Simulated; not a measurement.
C₁₅H₂₁CrO₉⁺, that is fac-Cr(maa)3 with one electron fewer. The state is a triplet with charge 1. Geometry PBE-D4/def2-SVP, that of the neutral quartet; atoms count from 1.

```xyz
46

Cr   -0.075   -0.041    0.330
O     0.726   -1.353    1.508
C     0.874   -2.617    1.294
C     1.492   -3.378    2.443
C     0.511   -3.292    0.122
C    -0.075   -2.633   -0.991
O    -0.359   -3.432   -2.042
C    -0.958   -2.800   -3.176
O    -0.349   -1.400   -1.095
H     2.476   -2.931    2.693
H     0.853   -3.262    3.343
H     1.622   -4.453    2.222
H     0.675   -4.373    0.036
H    -1.133   -3.605   -3.913
H    -0.288   -2.027   -3.605
H    -1.917   -2.312   -2.904
O     0.152    1.333    1.677
C     1.192    2.068    1.884
C     1.066    3.014    3.054
C     2.372    2.040    1.129
C     2.552    1.170    0.021
O     3.748    1.275   -0.597
C     3.964    0.406   -1.711
O     1.722    0.328   -0.435
H     0.175    3.660    2.911
H     0.887    2.428    3.979
H     1.962    3.647    3.189
H     3.205    2.705    1.386
H     4.983    0.631   -2.076
H     3.220    0.590   -2.513
H     3.889   -0.659   -1.411
O    -1.833   -0.460    1.028
C    -2.951    0.112    0.737
C    -4.142   -0.414    1.505
C    -3.121    1.141   -0.198
C    -2.042    1.677   -0.951
O    -2.381    2.659   -1.814
C    -1.317    3.225   -2.581
O    -0.825    1.330   -0.899
H    -4.238   -1.505    1.330
H    -3.962   -0.281    2.591
H    -5.086    0.088    1.225
H    -4.116    1.566   -0.374
H    -1.779    4.010   -3.206
H    -0.834    2.459   -3.222
H    -0.538    3.664   -1.924
```

Single mean-field runs in def2-TZVP are fitted with def2-universal-jkfit. The charge 1 triplet is spin-contaminated (final ⟨S²⟩ up to 2.84, 2.00 for a pure state).

Q: Estimate the Mulliken populations of the heavy atoms from the PBE0/def2-TZVP orbitals of the program.

A: 
```json
{"atom": "Cr1", "charge (e)": "0.40", "spin (α − β)": "3.08", "d electrons": "4.36"}
{"atom": "O2", "charge (e)": "-0.34", "spin (α − β)": "-0.12", "d electrons": "–"}
{"atom": "C3", "charge (e)": "0.45", "spin (α − β)": "0.03", "d electrons": "–"}
{"atom": "C4", "charge (e)": "-0.38", "spin (α − β)": "0.00", "d electrons": "–"}
{"atom": "C5", "charge (e)": "-0.40", "spin (α − β)": "-0.19", "d electrons": "–"}
{"atom": "C6", "charge (e)": "0.51", "spin (α − β)": "0.03", "d electrons": "–"}
{"atom": "O7", "charge (e)": "-0.19", "spin (α − β)": "-0.01", "d electrons": "–"}
{"atom": "C8", "charge (e)": "-0.24", "spin (α − β)": "0.00", "d electrons": "–"}
{"atom": "O9", "charge (e)": "-0.35", "spin (α − β)": "-0.07", "d electrons": "–"}
{"atom": "O17", "charge (e)": "-0.34", "spin (α − β)": "-0.12", "d electrons": "–"}
{"atom": "C18", "charge (e)": "0.45", "spin (α − β)": "0.04", "d electrons": "–"}
{"atom": "C19", "charge (e)": "-0.38", "spin (α − β)": "0.00", "d electrons": "–"}
{"atom": "C20", "charge (e)": "-0.40", "spin (α − β)": "-0.19", "d electrons": "–"}
{"atom": "C21", "charge (e)": "0.51", "spin (α − β)": "0.02", "d electrons": "–"}
{"atom": "O22", "charge (e)": "-0.19", "spin (α − β)": "-0.02", "d electrons": "–"}
{"atom": "C23", "charge (e)": "-0.24", "spin (α − β)": "0.00", "d electrons": "–"}
{"atom": "O24", "charge (e)": "-0.35", "spin (α − β)": "-0.07", "d electrons": "–"}
{"atom": "O32", "charge (e)": "-0.32", "spin (α − β)": "-0.15", "d electrons": "–"}
{"atom": "C33", "charge (e)": "0.44", "spin (α − β)": "0.05", "d electrons": "–"}
{"atom": "C34", "charge (e)": "-0.38", "spin (α − β)": "0.00", "d electrons": "–"}
{"atom": "C35", "charge (e)": "-0.37", "spin (α − β)": "-0.27", "d electrons": "–"}
{"atom": "C36", "charge (e)": "0.51", "spin (α − β)": "0.04", "d electrons": "–"}
{"atom": "O37", "charge (e)": "-0.19", "spin (α − β)": "-0.01", "d electrons": "–"}
{"atom": "C38", "charge (e)": "-0.24", "spin (α − β)": "0.00", "d electrons": "–"}
{"atom": "O39", "charge (e)": "-0.34", "spin (α − β)": "-0.08", "d electrons": "–"}
```
Mulliken values depend strongly on the basis.

Q: Where does the spin sit?

A: Summed by element: Cr 3.08, O -0.65, C -0.45, H 0.03, of 2 unpaired in all. Largest on single atoms: Cr1 3.08, C35 -0.27, C20 -0.19.

Q: And the Mayer bond orders between heavy atoms (over 0.3)?

A: Cr1–O2 0.73 (1.94 Å); Cr1–O9 0.60 (1.99 Å); Cr1–O17 0.73 (1.94 Å); Cr1–O24 0.60 (1.99 Å); Cr1–O32 0.71 (1.94 Å); Cr1–O39 0.59 (1.99 Å); O2–C3 1.27 (1.29 Å); C3–C4 0.98 (1.51 Å); C3–C5 1.36 (1.40 Å); C5–C6 1.25 (1.42 Å); C6–O7 1.26 (1.35 Å); C6–O9 1.39 (1.27 Å); O7–C8 0.90 (1.43 Å); O17–C18 1.26 (1.29 Å); C18–C19 0.98 (1.51 Å); C18–C20 1.37 (1.40 Å); C20–C21 1.24 (1.42 Å); C21–O22 1.26 (1.35 Å); C21–O24 1.39 (1.27 Å); O22–C23 0.90 (1.43 Å); O32–C33 1.29 (1.29 Å); C33–C34 0.98 (1.51 Å); C33–C35 1.34 (1.40 Å); C35–C36 1.23 (1.42 Å); C36–O37 1.26 (1.35 Å); C36–O39 1.41 (1.27 Å); O37–C38 0.90 (1.43 Å).
